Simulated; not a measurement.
Values are calculated unless marked as measured or tabulated.
All-electron atom: Po+ in [Xe] 4f14 5d9.5 6s1.5 6p4 (fractional occupations, a model configuration).

Level of theory: scalar-relativistic Kohn-Sham, PBE, spin-polarised, spherical densities, finite nucleus; open shells are filled with parallel spins first (spin-orbit coupling, left out, can overturn this in heavy ions); Fermi nuclear charge, rms radius 5.5628 fm (a radial shooting solver on a logarithmic mesh with Libxc functionals).

Energy parts (eV):
part                       energy
total                  -603667.53
kinetic                 686631.57
electron-nucleus      -1509298.36
Hartree                 229945.59
exchange-correlation    -10946.33

Orbitals (lengths in bohr, moments of r in powers of bohr; <r^-3> diverges for s and p1/2; r(max) is where P^2 peaks):
\begin{tabular}{lrrrrr}
orbital & occ. & eigenvalue (eV) & r(max) & <r> & <r^-3> \\ \hline
1s up & 1 & -93223.37 & 0.009481 & 0.01554 & - \\
1s down & 1 & -93223.31 & 0.009481 & 0.01554 & - \\
2s up & 1 & -16837.40 & 0.05526 & 0.06539 & - \\
2s down & 1 & -16837.32 & 0.05526 & 0.06539 & - \\
2p up & 3 & -14370.51 & 0.04622 & 0.05968 & 32570 \\
2p down & 3 & -14370.42 & 0.04622 & 0.05968 & 32570 \\
3s up & 1 & -4096.283 & 0.1559 & 0.1687 & - \\
3s down & 1 & -4096.223 & 0.1559 & 0.1687 & - \\
3p up & 3 & -3393.566 & 0.1565 & 0.1711 & 7625 \\
3p down & 3 & -3393.500 & 0.1565 & 0.1711 & 7625 \\
3d up & 5 & -2697.079 & 0.1275 & 0.1551 & 911.3 \\
3d down & 5 & -2696.998 & 0.1275 & 0.1551 & 911.3 \\
4s up & 1 & -962.4101 & 0.3496 & 0.3701 & - \\
4s down & 1 & -962.2947 & 0.3496 & 0.3701 & - \\
4p up & 3 & -732.0891 & 0.3697 & 0.3954 & 1901 \\
4p down & 3 & -731.9735 & 0.3697 & 0.3954 & 1901 \\
4d up & 5 & -471.7205 & 0.3748 & 0.4143 & 202.3 \\
4d down & 5 & -471.5873 & 0.3748 & 0.4142 & 202.3 \\
4f up & 7 & -185.9094 & 0.3346 & 0.4289 & 42.13 \\
4f down & 7 & -185.7536 & 0.3346 & 0.4288 & 42.15 \\
5s up & 1 & -184.3765 & 0.7529 & 0.8086 & - \\
5s down & 1 & -183.8868 & 0.7528 & 0.8082 & - \\
5p up & 3 & -118.6571 & 0.8387 & 0.9185 & 376.8 \\
5p down & 3 & -118.0991 & 0.8385 & 0.9174 & 377.6 \\
5d up & 5 & -45.2458 & 0.9936 & 1.163 & 28.05 \\
5d down & 4.5 & -44.4400 & 0.9921 & 1.155 & 28.38 \\
6s up & 1 & -27.2915 & 1.761 & 1.981 & - \\
6s down & 0.5 & -25.5355 & 1.748 & 1.977 & - \\
6p up & 3 & -14.7173 & 2.184 & 2.523 & 42.11 \\
6p down & 1 & -12.9662 & 2.188 & 2.575 & 40.82 \\
\end{tabular}

The highest occupied level is 6p down at -12.966 eV. The electron density at the nucleus is 3.488e+06 e/bohr^3 (large components only). Summed over all electrons, <r^2> = 64.55 bohr^2, which gives a Langevin (diamagnetic) susceptibility term of -51.1 x 10^-6 cm^3/mol. Spin moment in Bohr magnetons: 3.

The run behind this needed 0.39 s of wall time on one thread (processor not recorded).
